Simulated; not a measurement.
`OCB(F)[SiH2]Cl` + `BC` → `CBCO` + `FB[SiH2]Cl`  (formal exchange of groups at a C–B bond)

Isolated molecules relaxed with PBE0-D4/def2-TZVP; ΔE leaves out vibrations. CCSD(T)/CBS adds triple-zeta CCSD(T) − MP2 to the extrapolated MP2 energy (def2 sets, frozen cores). This one scheme is used for every species. DFT in def2-TZVPP. B3LYP here is the variant with VWN-RPA as its local correlation; programs differ in this. One conformer a species, not always the lowest.

Problem. Is it downhill or uphill in electronic energy at CCSD(T)/CBS, and by how much? (Estimate.)

Solution. The calculation gave: Uphill: ΔE = +0.7 kcal/mol.

Problem. What do these levels give: B3LYP-D4, r2SCANh, SCS-MP2/def2-TZVPP, CCSD(T)/def2-TZVPP, HF/CBS(def2), MP2/CBS(def2)? (Estimate.)

Solution. Computed: B3LYP-D4 1.2, r2SCANh 0.5, SCS-MP2/def2-TZVPP 1.0, CCSD(T)/def2-TZVPP 1.1, HF/CBS(def2) -0.2, MP2/CBS(def2) 0.9 kcal/mol.

Largest T1 diagnostic among the species: 0.012.

Leaving LDA and LC-ωPBE aside and taking each functional with its dispersion term where it has one, the values, not all of them listed here, spread over 0.9 kcal/mol, from B2PLYP to BHLYP-D4. LDA lies +0.8 kcal/mol from PBE without D4. From BLYP to BHLYP (50 % exact exchange), in def2-TZVPP and without D4, ΔE moves by +0.7 kcal/mol.

Wall-clock times of runs on species here (7 to 11 atoms): LC-wPBE/def2-TZVPP single point (4 runs), 1.5 to 2.9 s each; PBE0-D4/def2-TZVP vibrational analysis (4 runs), 38 s to 3.3 min each. They ran on 2 to 4 threads of Arm Neoverse V2 (where recorded). Some hosts were shared, so the times are rough. The program was a development build.
